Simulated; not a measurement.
Results of a calculation; reference values are marked as such.
Cl3+, 14 electrons, occupied as [Ne] 3s2 3p2. Level of theory: scalar-relativistic Kohn-Sham, XLYP, spin-polarised, spherical densities, finite nucleus; open shells are filled with parallel spins first; Fermi nuclear charge, rms radius 3.3654 fm (a radial shooting solver on a logarithmic mesh with Libxc functionals).

Local quantities along the radius. ELF = 1/(1 + alpha^2) is the electron localisation function; alpha = (tau - tau_W)/tau_unif compares the Pauli kinetic energy density with that of the uniform gas (summed over spins); s = |grad rho|/(2 (3 pi^2)^(1/3) rho^(4/3)) is the reduced gradient; r v_xc is r times the local exchange-correlation potential of spin up (hartree bohr). tau is taken from the large components.

| r (bohr) | ELF | alpha | s | r v_xc |
|---|---|---|---|---|
| 0.005348 | 1.000 | 0.01167 | 0.4234 | -0.1174 |
| 0.006029 | 1.000 | 0.01200 | 0.4231 | -0.1261 |
| 0.006798 | 1.000 | 0.01239 | 0.4236 | -0.1358 |
| 0.007604 | 1.000 | 0.01282 | 0.4248 | -0.1458 |
| 0.008573 | 1.000 | 0.01338 | 0.4269 | -0.1575 |
| 0.009666 | 1.000 | 0.01404 | 0.4298 | -0.1705 |
| 0.0109 | 1.000 | 0.01485 | 0.4338 | -0.1847 |
| 0.01229 | 1.000 | 0.01582 | 0.4387 | -0.2002 |
| 0.01385 | 1.000 | 0.01700 | 0.4448 | -0.2171 |
| 0.0155 | 1.000 | 0.01834 | 0.4515 | -0.2340 |
| 0.01747 | 1.000 | 0.02010 | 0.4601 | -0.2535 |
| 0.0197 | 1.000 | 0.02230 | 0.4703 | -0.2744 |
| 0.02221 | 0.999 | 0.02509 | 0.4822 | -0.2964 |
| 0.02504 | 0.999 | 0.02867 | 0.4962 | -0.3195 |
| 0.02801 | 0.999 | 0.03297 | 0.5114 | -0.3419 |
| 0.03158 | 0.998 | 0.03902 | 0.5303 | -0.3664 |
| 0.03561 | 0.998 | 0.04719 | 0.5523 | -0.3912 |
| 0.04015 | 0.997 | 0.05845 | 0.5778 | -0.4156 |
| 0.04527 | 0.995 | 0.07435 | 0.6074 | -0.4392 |
| 0.05063 | 0.991 | 0.09552 | 0.6391 | -0.4598 |
| 0.05709 | 0.984 | 0.1287 | 0.6775 | -0.4798 |
| 0.06437 | 0.969 | 0.1792 | 0.7203 | -0.4969 |
| 0.07258 | 0.938 | 0.2573 | 0.7660 | -0.5105 |
| 0.08183 | 0.874 | 0.3796 | 0.8109 | -0.5203 |
| 0.09153 | 0.765 | 0.5541 | 0.8455 | -0.5262 |
| 0.1032 | 0.593 | 0.8284 | 0.8622 | -0.5299 |
| 0.1164 | 0.413 | 1.193 | 0.8394 | -0.5319 |
| 0.1312 | 0.287 | 1.577 | 0.7602 | -0.5339 |
| 0.1479 | 0.234 | 1.812 | 0.6273 | -0.5393 |
| 0.1668 | 0.246 | 1.752 | 0.4762 | -0.5576 |
| 0.1865 | 0.316 | 1.472 | 0.3634 | -0.5966 |
| 0.2103 | 0.450 | 1.106 | 0.3005 | -0.6582 |
| 0.2371 | 0.606 | 0.8068 | 0.2947 | -0.7234 |
| 0.2674 | 0.731 | 0.6065 | 0.3288 | -0.7802 |
| 0.3015 | 0.809 | 0.4860 | 0.3881 | -0.8234 |
| 0.3372 | 0.848 | 0.4239 | 0.4595 | -0.8496 |
| 0.3802 | 0.864 | 0.3973 | 0.5523 | -0.8605 |
| 0.4286 | 0.856 | 0.4104 | 0.6647 | -0.8519 |
| 0.4833 | 0.813 | 0.4795 | 0.8000 | -0.8241 |
| 0.5449 | 0.697 | 0.6586 | 0.9554 | -0.7808 |
| 0.6095 | 0.482 | 1.037 | 1.095 | -0.7353 |
| 0.6872 | 0.231 | 1.827 | 1.161 | -0.6917 |
| 0.7748 | 0.118 | 2.737 | 1.017 | -0.6481 |
| 0.8736 | 0.123 | 2.672 | 0.6911 | -0.6336 |
| 0.985 | 0.262 | 1.677 | 0.4501 | -0.7294 |
| 1.102 | 0.546 | 0.9122 | 0.4158 | -0.8228 |
| 1.242 | 0.787 | 0.5201 | 0.5141 | -0.8701 |
| 1.401 | 0.874 | 0.3793 | 0.6827 | -0.8757 |
| 1.579 | 0.890 | 0.3519 | 0.9033 | -0.8488 |
| 1.78 | 0.869 | 0.3877 | 1.191 | -0.7934 |
| 2.007 | 0.811 | 0.4821 | 1.585 | -0.7160 |
| 2.245 | 0.705 | 0.6465 | 2.107 | -0.6344 |
| 2.532 | 0.516 | 0.9688 | 2.937 | -0.5537 |
| 2.854 | 0.282 | 1.595 | 4.249 | -0.5034 |
| 3.218 | 0.106 | 2.904 | 6.455 | -0.5098 |
| 3.629 | 0.028 | 5.923 | 10.46 | -0.4583 |
| 4.059 | 0.006 | 12.99 | 17.40 | -0.2675 |
| 4.576 | 0.001 | 34.61 | 31.97 | -0.1559 |
| 5.16 | 0.000 | 107.5 | 63.43 | -0.1146 |

On this mesh the ELF has minima near r = 0.15, 0.77 bohr, which separate the shells, and maxima near 0.38 (0.86), 1.6 (0.89).

Self-consistent cycle (total energy in hartree, residual of the potential): 1: -457.392658, 5e+00; 2: -458.397684, 3e+00; 3: -458.977453, 2e-01; 4: -458.978724, 8e-02; 5: -458.979126, 1e-02; 6: -458.979151, 3e-04; 7: -458.979151, 4e-04; 8: -458.979151, 3e-04; 9: -458.979151, 9e-05; 10: -458.979151, 1e-05; 11: -458.979151, 2e-05; 12: -458.979151, 4e-06; 13: -458.979151, 3e-06; 14: -458.979151, 1e-06; 15: -458.979151, 7e-07; 16: -458.979151, 2e-08; 17: -458.979151, 7e-08; 18: -458.979151, 2e-08; 19: -458.979151, 2e-08; 20: -458.979151, 1e-08; 21: -458.979151, 8e-09; 22: -458.979151, 3e-09.

Time and hardware: the calculation behind this took 0.15 s of wall time on one thread of Arm Neoverse V2. The host was shared, so the time is rough.
